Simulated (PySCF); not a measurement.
Molecule: SMILES C[C](C)(C)[GeH2][SH], C₄H₁₂GeS.

Mapped SMILES: `[CH3:1][C:2]([CH3:3])([CH3:4])[GeH2:5][SH:6]`. Hydrogens are named by the atom that carries them.

Geometry PBE0-D3(BJ)/def2-SVP throughout; GIAO in PySCF 2.14.0 with density-fitted response routines, gas phase, one conformer, non-relativistic; equivalent atoms averaged; functional PBE0.

Question: How do the absolute shieldings σ depend on the basis set? (ppm; last column core-seconds on shared hosts with different chips, so compare them loosely)

Answer: 
```
  basis set  functions  C1/C3/C4     C2     Ge5     S6  H(Ge5)  H(C1)/H(C3)/H(C4)  H(S6)  core-s
     STO-3G         59     208.4  215.3  2077.8  947.1   30.56              31.89  34.91     7.2
   pcSseg-0         98     164.4  170.6  1575.0  814.2   27.73              31.70  33.31      30
      6-31G        100     172.4  174.2  1675.7  790.0   27.85              31.38  33.19      15
     6-31G*        130     167.9  169.0  1543.5  768.2   27.07              30.90  32.17      21
    cc-pVDZ        161     169.3  168.2  1582.3  789.1   26.65              30.25  31.61      29
   def2-SVP        166     167.1  170.7  1528.0  798.4   26.70              30.37  31.64      27
   pcSseg-1        193     157.2  158.9  1379.5  764.6   26.72              30.20  31.26      36
aug-cc-pVDZ        263     169.7  166.4  1543.9  786.8   26.59              30.29  31.63     140
  def2-TZVP        281     159.7  159.6  1413.8  745.6   26.71              30.44  31.60      67
```

Question: Which nucleus moves most, in ppm?

Answer: Ge5 (germanium bonded to C, S, 2 H): from 1379.5 ppm with pcSseg-1 to 2077.8 ppm with STO-3G. The smallest spread is 1.69 ppm, at H(C1)/H(C3)/H(C4). Proton shifts span only some 12 ppm, so a few tenths of a ppm matter as much there as several ppm in carbon.

Question: Taking the largest basis, def2-TZVP (281 functions), as the yardstick, rank the others by their worst heavy-atom deviation.

Answer: pcSseg-1 34.3 ppm (193 functions), def2-SVP 114.2 ppm (166 functions), 6-31G* 129.7 ppm (130 functions), aug-cc-pVDZ 130.1 ppm (263 functions), pcSseg-0 161.3 ppm (98 functions), cc-pVDZ 168.5 ppm (161 functions), 6-31G 262.0 ppm (100 functions), STO-3G 664.0 ppm (59 functions).

Relativistic effects, spin–orbit coupling among them, are left out; they matter for Ge and for the light atoms bonded to it.

A small basis that lands close on one nucleus may do so by chance; judge by the trend and by all nuclei.

Hardware used for the timed runs behind this: one thread of Arm Neoverse V2 (where recorded). Some machines were shared with other jobs.
